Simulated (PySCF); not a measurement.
A TDDFT job was run through a driver script with this input:

```
{"job": {"kind": "uv", "xc": "PBE0", "basis": "def2-SVPD", "nstates": 6, "ntriplets": 2}, "charge": 0, "multiplicity": 1}
C     -2.271091     0.172960    -0.157695
Si    -0.539571    -0.558597    -0.316256
S      0.793616     0.809233     0.668502
C      2.371303    -0.057754     0.410619
H     -3.001730    -0.473236    -0.632321
H     -2.329828     1.149921    -0.627933
H     -2.553949     0.292838     0.883762
H     -0.098882    -0.675400    -1.707343
H     -0.408251    -1.855505     0.350254
H      2.333667    -1.034017     0.883636
H      3.143280     0.548982     0.871866
H      2.562636    -0.158169    -0.653118
```

Its output, with some lines taken out ([cut]) and without the SCF cycles:

```
converged SCF energy = -768.1118960549

[cut]

Singlet excitations
state   eV       nm        f      main configurations
[cut]
  2   6.0234    205.8   0.01775   H->L+1 0.90
[cut]
  4   6.7877    182.7   0.00233   H->L+3 0.54, H->L+4 0.36
[cut]
  6   7.1804    172.7   0.01979   H->L+5 0.54, H-1->L 0.35, H->L+7 0.09

[cut]
```

Theory: TDDFT PBE0/def2-SVPD, vertical, gas phase, core orbitals frozen in the response in PySCF 2.14.0, density-fitted response routines. One conformer (not necessarily the lowest) at the GFN2-xTB geometry, without solvent, vibrations or thermal averaging.

Problem. What stood in the cut lines?

Solution. 
```
Static polarisability (au): isotropic 74.347, principal 61.870 70.385 90.787
  1   5.3685    230.9   0.00235   H->L 0.96
  3   6.4470    192.3   0.00447   H->L+2 0.88
  5   6.9370    178.7   0.00859   H->L+4 0.58, H->L+3 0.38
Triplet excitations (Tamm-Dancoff, eV): 5.0444 5.6907
```

Problem. How much of the mean polarisability do the listed states account for?

Solution. The sum over states Σ f/ΔE² (ΔE in hartree) gives 0.96 au, 1% of the total; the rest comes from higher roots of the same response equations.

Problem. What share of the summed oscillator strength falls to the strongest level in this window?

Solution. State 6 at 173 nm: 0.0198 of 0.0553, or 36%.

Problem. How many basis functions and electrons does this run hold?

Solution. 155 basis functions for 50 electrons in 25 doubly occupied orbitals.

Problem. Write the structure that the coordinates describe.

Solution. `C[SiH2]SC` (C2H8SSi), point group Cs.

H and L stand for HOMO and LUMO.

The run took 12 s wall on Arm Neoverse V2, one thread, no GPU, shared host with 96 logical CPUs at a one-minute load of 66, and the process peaked at 0.67 GiB of memory.

Conformer computed: `[CH3:1][SiH2:2][S:3][CH3:4]`: C1–Si2–S3–C4 180°.
